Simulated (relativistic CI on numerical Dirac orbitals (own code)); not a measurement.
# Level scheme of Db⁷³⁺

Computed by Dirac-Coulomb-Breit CI, KLI orbitals optimised for each configuration, a model potential for QED, unscaled Slater integrals (own radial code, finite nucleus).

Configurations in the expansion (outside the closed core [Ar] 3d10): 4s²4p², 4s²4p4d, 4s4p³, 4s²4d², 4s²4p4f, 4p⁴, 4s4p²4d, 4s²4f², 4s4p²4f, 4p²4d², 4s²4d4f, 4s4p4d², 4p³4d, 4p²4f², 4s4p4d4f, 4p³4f. Levels of other configurations are missing.

The lowest level is 4s²4p² ³P0, with 67 % of that term; Hund's rules for 4s²4p² give ³P with J = 0, in agreement.

```
No.    Configuration  Term  J  E (10³ cm⁻¹)    %  Lifetime (s)
  1           4s²4p²    ³P  0           0.0   67              
  2           4s²4p²    ³P  1        5209.3  100      6.68e-10
  3           4s²4p²    ¹D  2        5263.1   66      3.52e-09
  4       4s4p³(2P°)   ³P°  2        6737.2   49      1.21e-11
  5       4s4p³(2P°)   ¹P°  1        6928.2   29      1.14e-13
  6          4s²4p4d   ³F°  2        7363.9   75      1.63e-11
  7          4s²4p4d   ³D°  1        7638.8   48      3.24e-14
  8          4s²4p4d   ³P°  2        8500.9   47      5.49e-13
  9          4s²4p4d   ³F°  3        8517.7   48      6.86e-13
 10  4s4p²(1S)<2S>4d    ³D  1        8908.5   48      5.61e-12
 11  4s4p²(1S)<2S>4d    ³D  2        8965.5   30      5.53e-12
 12  4s4p²(1S)<2S>4d    ³D  3       10010.0   38      6.77e-13
 13  4s4p²(1S)<2S>4d    ³D  2       10120.5   26      6.24e-13
 14           4s²4p²    ³P  2       10514.4   65      8.65e-11
 15           4s²4p²    ¹S  0       10641.0   67      1.39e-10
 16          4s²4p4f    ³G  3       10783.3   73      8.61e-13
 17          4s²4p4f    ³F  2       10879.3   45      8.93e-13
 18          4s²4p4f    ³D  3       11154.5   53      1.38e-12
 19          4s²4p4f    ³G  4       11159.1   42      1.78e-12
 20       4s4p³(2D°)   ³D°  2       11870.7   50      2.72e-13
 21       4s4p³(2D°)   ³D°  3       11996.4   97      3.33e-13
 22       4s4p³(2P°)   ³P°  0       12070.0   94      1.50e-13
 23       4s4p³(2P°)   ³P°  1       12188.0   40      8.79e-14
 24       4s4p³(2D°)   ¹D°  2       12190.1   67      6.62e-14
 25       4s4p³(4S°)   ³S°  1       12223.6   34      4.81e-14
 26  4s4p²(1S)<2S>4f   ³F°  2       12348.9   44      4.96e-13
 27  4s4p²(1S)<2S>4f   ³F°  3       12368.4   29      7.77e-13
 28  4s4p²(1S)<2S>4f   ³F°  4       12683.7   40      1.58e-12
 29  4s4p²(1S)<2S>4f   ³F°  3       12737.2   25      1.33e-12
 30          4s²4p4d   ³D°  2       12806.4   48      3.58e-14
```

Energies count from the lowest computed level; ° marks odd parity; lifetimes are radiative, by E1, M1, E2, M2 decay to levels of this space only. Percentages are summed over parent terms; the parents shown are those of the largest component, closed shells are left out there, and <> holds an intermediate term.

The mean weight of the leading LS term, summed over parents, in these 30 levels is 53 %, and that of the leading jj configuration (from the same eigenvectors) 97 %, so jj coupling describes them better and the LS labels are nominal.

At this charge energies of transitions that change n are usually good to better than 1 %, and those within a shell (Δn = 0) to a few per cent.

LS names give the leading component of a level, which can be under half, so a name can repeat, a term be missing and a line seem to break the LS rules.

The calculation behind this took 1.4 s (wall time) on one thread (processor not recorded).
